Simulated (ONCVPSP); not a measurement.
Plane-wave convergence, ONCV potential for radium (Ra)

| Property | Result |
| --- | --- |
| Element | radium (Ra) |
| Generator | ONCVPSP 4.0.1 |
| Type | optimised norm-conserving Vanderbilt (ONCV) |
| Functional | PBE |
| Relativity | fully relativistic |
| Frozen core | [Xe] 4f14 5d10 |
| Valence charge | 10 |
| Reference configuration | 6s2 6p6 7s1 (charge +1) |
| Partial waves | 6s+7s: rc 2.20 bohr, ncon 4, nbas 9, qcut 4.5 1/bohr, 2 projectors; 6p: rc 3.10 bohr, ncon 4, nbas 7, qcut 3.9 1/bohr, 2 projectors, debl 1.2 Ha; d scattering state at 0.03 Ha: rc 2.45 bohr, ncon 3, nbas 7, qcut 3.9 1/bohr, 2 projectors, debl 0.5 Ha |
| Local potential | polynomial inside 1.75 bohr (lpopt 2, dvloc0 4 Ha) |
| Core correction | Teter function, fcfact 2, rcfact 1.15 |

Open shells are filled in proportion to 2j + 1.

In the d channel the program set the typed energies aside and used 0.050, 0.550 Ha (j = l + 1/2; the other j can differ).

For each optimised wave give the share of its norm inside rc, the residual kinetic energy above qcut (Ha) and the cutoffs (Ha) for errors of 10, 1, 0.1 and 0.01 mHa per electron.

```csv
wave,norm inside rc,residual KE,10 mHa,1 mHa,0.1 mHa,0.01 mHa
6s,0.841,1.4e-04,6.6,8.6,12.2,46.5
7s,0.058,6.4e-05,5.4,8.1,9.8,18.1
6p j=3/2,0.897,5.1e-06,2.4,3.3,5.4,7.3
p projector 2 j=3/2,0.146,5.9e-05,2.5,4.2,7.2,16.5
6p j=1/2,0.952,2.3e-07,3.3,4.5,5.3,6.2
p projector 2 j=1/2,0.181,3.4e-05,3.2,4.2,5.8,15.4
d projector 1 j=5/2,0.110,2.2e-05,2.1,3.2,5.4,11.0
d projector 2 j=5/2,0.113,8.3e-05,2.6,3.7,7.3,40.9
d projector 1 j=3/2,0.252,2.5e-05,2.4,3.5,4.9,11.9
d projector 2 j=3/2,0.114,8.0e-05,2.8,3.8,6.7,41.7
```

The occupied waves need 8.6 Ha and 12 Ha for 1 and 0.1 mHa.

Timing: the ONCVPSP run behind this took 6.8 s on one thread (processor not recorded).
